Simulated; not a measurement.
All-electron atom: Rf+ in [Rn] 5f14 6d1 7s2.

Method: scalar-relativistic Kohn-Sham, PBEsol, spin-unpolarised, spherical densities, point nucleus; hard spherical wall at 20 bohr; computed with a radial shooting solver on a logarithmic mesh with Libxc functionals.

Energy parts (hartree):
| part | energy |
|---|---|
| total | -38515.7788 |
| kinetic | 48592.4529 |
| electron-nucleus | -100527.0382 |
| Hartree | 14003.3343 |
| exchange-correlation | -584.5277 |

Orbitals (lengths in bohr, moments of r in powers of bohr; <r^-3> diverges for s and p1/2):
| orbital | occ. | eigenvalue (hartree) | <r> | <r^-3> | <1/r> | <r^2> |
|---|---|---|---|---|---|---|
| 1s | 2 | -5816.521 | 0.01119 | - | 158.3 | 0.0001798 |
| 2s | 2 | -1143.239 | 0.04697 | - | 37.28 | 0.002644 |
| 2p | 6 | -897.1878 | 0.04577 | 81800 | 28.35 | 0.002578 |
| 3s | 2 | -299.7158 | 0.1219 | - | 13.49 | 0.01706 |
| 3p | 6 | -233.3493 | 0.1295 | 20850 | 11.04 | 0.01950 |
| 3d | 10 | -187.2976 | 0.1187 | 2027 | 10.07 | 0.01646 |
| 4s | 2 | -81.89489 | 0.2610 | - | 5.904 | 0.07687 |
| 4p | 6 | -60.38438 | 0.2877 | 5842 | 4.962 | 0.09392 |
| 4d | 10 | -42.83617 | 0.2970 | 529.5 | 4.465 | 0.1013 |
| 4f | 14 | -25.55029 | 0.2851 | 123.3 | 4.122 | 0.09409 |
| 5s | 2 | -19.64597 | 0.5240 | - | 2.757 | 0.3070 |
| 5p | 6 | -12.66538 | 0.5998 | 1564 | 2.303 | 0.4038 |
| 5d | 10 | -6.53189 | 0.6882 | 120.5 | 1.943 | 0.5376 |
| 5f | 14 | -0.95072 | 0.9403 | 16.36 | 1.407 | 1.065 |
| 6s | 2 | -3.16730 | 1.137 | - | 1.177 | 1.445 |
| 6p | 6 | -1.53490 | 1.453 | 242.8 | 0.8917 | 2.379 |
| 6d | 1 | -0.34639 | 2.442 | 7.304 | 0.5236 | 7.017 |
| 7s | 2 | -0.46168 | 3.011 | - | 0.4156 | 10.17 |
| 7p | 0 | -0.23165 | 4.254 | 22.07 | 0.2909 | 20.39 |

The highest occupied level is 6d at -9.426 eV. The pressure on the wall is 5.28e-11 GPa. The density falls to 0.001 e/bohr^3 at r = 4.54 bohr.

Run on one thread of a shared host, so times are rough (Arm Neoverse N1): 0.3 s of CPU time, 0.3 s wall, 16 iterations on 2390 mesh points.
